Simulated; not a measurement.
Values are calculated unless marked as measured or tabulated.
Species: Mt. Configuration: [Rn] 5f14 6d6 7s2 7p1 (a chosen configuration; the ground configuration is not known).

Level of theory: Dirac Kohn-Sham, PBE, spin-unpolarised, spherical densities, finite nucleus; open shells fill j = l - 1/2 first; Fermi nuclear charge, rms radius 6.02 fm (estimated from 0.836 A^(1/3) + 0.57 fm) (a radial shooting solver on a logarithmic mesh with Libxc functionals).

Energy parts (hartree):
| part | energy |
|---|---|
| total | -43950.2640 |
| kinetic | 60894.1193 |
| electron-nucleus | -120003.4893 |
| Hartree | 15824.0173 |
| exchange-correlation | -664.9112 |

Orbitals (lengths in bohr, moments of r in powers of bohr; <r^-3> diverges for s and p1/2):
| orbital | occ. | eigenvalue (hartree) | <r^-3> | <1/r> |
|---|---|---|---|---|
| 1s1/2 | 2 | -6533.433 | - | 173.6 |
| 2s1/2 | 2 | -1309.694 | - | 46.05 |
| 2p1/2 | 2 | -1274.644 | - | 46.52 |
| 2p3/2 | 4 | -933.0257 | 66680 | 27.83 |
| 3s1/2 | 2 | -347.9838 | - | 16.25 |
| 3p1/2 | 2 | -330.9128 | - | 16.27 |
| 3p3/2 | 4 | -248.8525 | 17880 | 11.30 |
| 3d3/2 | 4 | -221.9980 | 3234 | 11.20 |
| 3d5/2 | 6 | -207.4899 | 2204 | 10.41 |
| 4s1/2 | 2 | -97.64917 | - | 6.933 |
| 4p1/2 | 2 | -89.36556 | - | 6.852 |
| 4p3/2 | 4 | -66.25465 | 5171 | 5.158 |
| 4d3/2 | 4 | -53.30796 | 909.9 | 4.990 |
| 4d5/2 | 6 | -49.46622 | 598.5 | 4.710 |
| 4f5/2 | 6 | -32.44514 | 161.2 | 4.492 |
| 4f7/2 | 8 | -31.32836 | 146.8 | 4.388 |
| 5s1/2 | 2 | -24.47799 | - | 3.190 |
| 5p1/2 | 2 | -20.83950 | - | 3.086 |
| 5p3/2 | 4 | -14.38679 | 1435 | 2.429 |
| 5d3/2 | 4 | -9.07562 | 225.2 | 2.221 |
| 5d5/2 | 6 | -8.14802 | 144.8 | 2.106 |
| 5f5/2 | 6 | -1.99060 | 27.10 | 1.701 |
| 5f7/2 | 8 | -1.81005 | 24.13 | 1.655 |
| 6s1/2 | 2 | -4.16046 | - | 1.387 |
| 6p1/2 | 2 | -2.91524 | - | 1.272 |
| 6p3/2 | 4 | -1.68306 | 253.6 | 0.9869 |
| 6d3/2 | 4 | -0.33143 | 21.91 | 0.7040 |
| 6d5/2 | 2 | -0.24624 | 12.72 | 0.6462 |
| 7s1/2 | 2 | -0.34132 | - | 0.4857 |
| 7p1/2 | 1 | -0.12261 | - | 0.3692 |
| 7p3/2 | 0 | -0.04742 | 12.34 | 0.2559 |

The highest occupied level is 7p1/2 at -3.336 eV. The electron density at the nucleus is 2.675e+07 e/bohr^3. Summed over all electrons, <r^2> = 87.66 bohr^2, which gives a Langevin (diamagnetic) susceptibility term of -69.4 x 10^-6 cm^3/mol. The density falls to 0.001 e/bohr^3 at r = 4.71 bohr.

The calculation behind this needed 0.21 s of wall time on one thread (processor not recorded).
